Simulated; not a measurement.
Gas-phase electronic energies from the program, PBE0-D4/def2-TZVP geometries. CBS: MP2 limit from def2 TZ/QZ plus the TZ coupled-cluster correction, frozen cores. This one scheme is used for every species. Functionals use def2-TZVPP. B3LYP here is the variant with VWN-RPA as its local correlation; programs differ in this. Each species was taken in one conformer, which may not be the lowest.

Reaction (substitution at a C–Si bond): `BC[SiH2]CC` + `[SiH3]S` → `CCS[SiH3]` + `BC[SiH3]`

(1) Is it downhill or uphill in electronic energy at CCSD(T)/CBS, and by how much? (Best estimate.)

(2) What do these levels give: PBE-D4, PBE0-D4, ωB97M-V, B2PLYP, r2SCAN, PBE0, B3LYP, SCS-MP2/def2-TZVPP, CCSD(T)/def2-TZVPP, HF/def2-QZVPP, SCS-MP2/def2-QZVPP, MP2/CBS(def2)? (Best estimate.)

Largest T1 diagnostic among the species: 0.011.

Results:

(1) The program gave: Uphill: ΔE = +0.44 eV.

(2) The program gave: PBE-D4 0.42, PBE0-D4 0.44, ωB97M-V 0.46, B2PLYP 0.41, r2SCAN 0.43, PBE0 0.42, B3LYP 0.40, SCS-MP2/def2-TZVPP 0.41, CCSD(T)/def2-TZVPP 0.45, HF/def2-QZVPP 0.38, SCS-MP2/def2-QZVPP 0.41, MP2/CBS(def2) 0.43 eV.

In def2-TZVPP, CCSD(T) changes the Hartree–Fock value by +0.06 eV (the triples alone add −0.01 eV) and MP2 changes it by +0.06 eV.

Wall times of runs on species here (6 to 16 atoms): PBE-D4/def2-TZVPP single point (4 runs), 1.5 to 6 s each on 2 to 4 threads; PBE0-D4/def2-TZVP vibrational analysis (3 runs), 28 s to 6.6 min each on 2 threads. The processor was Arm Neoverse V1 (where recorded). Some hosts were shared with other jobs. The program was a development build.
